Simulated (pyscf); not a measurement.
Single points on ωB97X-D3(BJ)/def2-SVP structures (PySCF, gas phase).

SMILES: [CH3][Sb]([CH3])[SeH]
```xyz
11

C     -1.8825     1.0613    -1.0634
Sb    -0.5100     0.2284     0.3745
C      0.4386    -1.0723    -1.0588
Se     1.1995     2.0936     0.1308
H     -1.3452     1.3566    -1.9760
H     -2.6468     0.3107    -1.3182
H     -2.3760     1.9444    -0.6329
H      1.3604    -1.4869    -0.6263
H     -0.2434    -1.8991    -1.3115
H      0.6877    -0.5144    -1.9728
H      1.3673     2.2550     1.5776
```

What is the homolytic dissociation enthalpy (298 K, ωB97M-D3(BJ)/def2-TZVP) of the Sb–Se bond of `[CH3][Sb]([CH3])[SeH]`, to H₃C–Sb•–CH₃ + SeH•?

Sb–Se to H₃C–Sb•–CH₃ + SeH•: 2.41 eV. The 7 functionals that were run give +2.23 (M06-2X) to +2.86 eV (ωB97X-D3(BJ)/def2-TZVP). Other isomers of H₃C–Sb•–CH₃ were not searched in full and may lie lower. Left out: the spin-orbit lowering of SeH, which is large for Br, Se, Te and I. Elements up to Kr have no core potential and no relativistic terms here. Elements past Kr carry the def2 core potentials, without spin-orbit coupling.
